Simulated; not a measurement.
He+, 1 electrons, occupied as 1s1. Method: scalar-relativistic Kohn-Sham, PBE, spin-polarised, spherical densities, finite nucleus; open shells are filled with parallel spins first; Gaussian nuclear charge, rms radius 1.6755 fm; computed with a radial shooting solver on a logarithmic mesh with Libxc functionals.

Normalised radial functions P(r) = r R(r), r in bohr:

| r | 1s up |
|---|---|
| 0.05355 | 0.2742 |
| 0.06234 | 0.3135 |
| 0.07258 | 0.3575 |
| 0.08449 | 0.4062 |
| 0.09836 | 0.4597 |
| 0.1145 | 0.5178 |
| 0.1333 | 0.5802 |
| 0.1552 | 0.6459 |
| 0.1807 | 0.7139 |
| 0.2103 | 0.7823 |
| 0.2448 | 0.8489 |
| 0.285 | 0.9106 |
| 0.3318 | 0.9640 |
| 0.3863 | 1.0048 |
| 0.4497 | 1.0288 |
| 0.5236 | 1.0319 |
| 0.6095 | 1.0106 |
| 0.7096 | 0.9628 |
| 0.826 | 0.8885 |
| 0.9616 | 0.7904 |
| 1.119 | 0.6743 |
| 1.303 | 0.5484 |
| 1.517 | 0.4223 |
| 1.766 | 0.3051 |
| 2.056 | 0.2047 |
| 2.394 | 0.1258 |
| 2.787 | 0.0698 |

1s up: eigenvalue -42.041 eV, 0 radial nodes, <r> = 0.761 bohr, 90 % of the charge inside 1.36 bohr.

Cost: the calculation behind this took 0.04 s of wall time on one thread (processor not recorded).
